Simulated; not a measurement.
Isolated molecules relaxed with PBE0-D4/def2-TZVP; ΔE leaves out vibrations. CBS: MP2 limit from def2 TZ/QZ plus the TZ coupled-cluster correction, frozen cores. This one scheme is used for every species. Functionals use def2-TZVPP. HSE06 is defined as in plane-wave codes. Each species was taken in one conformer, which may not be the lowest.

`BN=CF` + `BNC` → `BN(B)C` + `N=CF`  (ligand exchange at a B–N bond)

```csv
species,HSE06 energy (Eh)
`BN=CF`,-219.18832
`BNC`,-121.22559
`BN(B)C`,-146.65113
`N=CF`,-193.75190
```

(1) Work out ΔE.

Largest T1 diagnostic among the species: 0.015.

## Answers

(1) ΔE = (-146.65113) + (-193.75190) − (-219.18832) − (-121.22559) = 0.01088 Eh = +28.6 kJ/mol. CCSD(T)/CBS gives +11.7 kJ/mol.

In def2-TZVPP, CCSD(T) changes the Hartree–Fock value by +7.0 kJ/mol (the triples alone add +1.4 kJ/mol) and MP2 changes it by +6.7 kJ/mol. From BLYP to BHLYP (50 % exact exchange), in def2-TZVPP and without D4, ΔE moves by −18.8 kJ/mol. The D4 term adds −3.7 kJ/mol with B3LYP and −1.9 kJ/mol with PBE0; it sums over pairs of atoms, weighted by their polarisabilities, and B3LYP, whose exchange is more repulsive, gets the larger term.

B3LYP here is the variant with VWN-RPA as its local correlation; programs differ in this.

Wall times of runs on species here (5 to 11 atoms): PBE0-D4/def2-TZVPP single point (4 runs), 0.75 to 2.2 s each; PBE0-D4/def2-TZVP vibrational analysis (4 runs), 18 s to 1.9 min each. They ran on 2 to 4 threads of various AMD EPYC and Arm Neoverse processors. The hosts were shared with other jobs. The program was a development build.
